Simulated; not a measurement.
The same path of C2H8SSi (12 atoms, charge 0, multiplicity 1) was run twice with different band settings. Lost on the way: Si1–H2, S3–H4. Made: H2–H4.

All numbers below come from RKS B3LYP-D4/def2-SVP.

Relaxed end points:

```xyz
12
Properties=species:S:1:pos:R:3
Si -0.076 0.250 -0.453
H -0.661 1.451 -1.123
S 0.437 -1.240 -1.950
H -0.822 -1.379 -2.426
C 1.546 0.699 0.382
C -1.323 -0.435 0.779
H 1.997 -0.185 0.863
H 2.271 1.103 -0.342
H 1.378 1.462 1.160
H -0.919 -1.325 1.287
H -2.262 -0.724 0.280
H -1.567 0.322 1.544
```

```xyz
12
Properties=species:S:1:pos:R:3
Si 0.294 -0.792 -0.058
H -0.978 1.381 -2.277
S 0.591 -2.216 -1.377
H -0.734 0.681 -2.453
C 1.560 0.505 0.421
C -1.299 -0.524 0.893
H 2.544 0.278 -0.013
H 1.229 1.491 0.048
H 1.650 0.585 1.517
H -1.133 -0.721 1.967
H -2.093 -1.192 0.531
H -1.631 0.524 0.801
```

Common settings: movable images 7; climbing image yes; spring 5.0 eV/Å²; optimiser quadratic models (default); start path through a guess of the saddle point; iteration limit 60; end points relaxed.

| run | force threshold |
| --- | --- |
| 1 | 0.05 eV/Å |
| 2 | 0.2 eV/Å |

(1) What does each run give, and how far can it be trusted?

## Answers

(1) Run 1: converged after 13 iterations, highest image 2.170 eV above the first end. Neighbouring images differ by up to 1.4 eV, so the band resolves the path poorly. A vibrational analysis at the climbing image gives one clearly imaginary mode, 1143i cm⁻¹: a first-order saddle point.
Run 2: converged after 6 iterations, highest image 2.193 eV above the first end. The threshold of 0.2 eV/Å is loose, so the images may lie well off the minimum-energy path. Neighbouring images differ by up to 1.4 eV, so the band resolves the path poorly. The order of the stationary point at the top wasn't checked.
The orbitals stay closed-shell, which can raise the energy where a bond breaks towards radicals; this wasn't checked here.

Wall time of the runs, where recorded: B3LYP-D4/def2-SVP relaxation (2 runs, 12 atoms), 18 to 47 s each; B3LYP-D4/def2-SVP vibrational analysis, 2.1 min; B3LYP-D4/def2-SVP path search (2 runs, 12 atoms), 2.1 to 4 min each. They ran on 2 threads of Arm Neoverse V1. Launch command: `dft run input.yaml --threads 2 --pin off --max-ram 3072MiB --backend cpu --events-out ev --progress --plain --runs-dir out`. The times give a sense of scale, and aren't a controlled comparison. The hosts were shared, so the times are rough. The program was a development build.
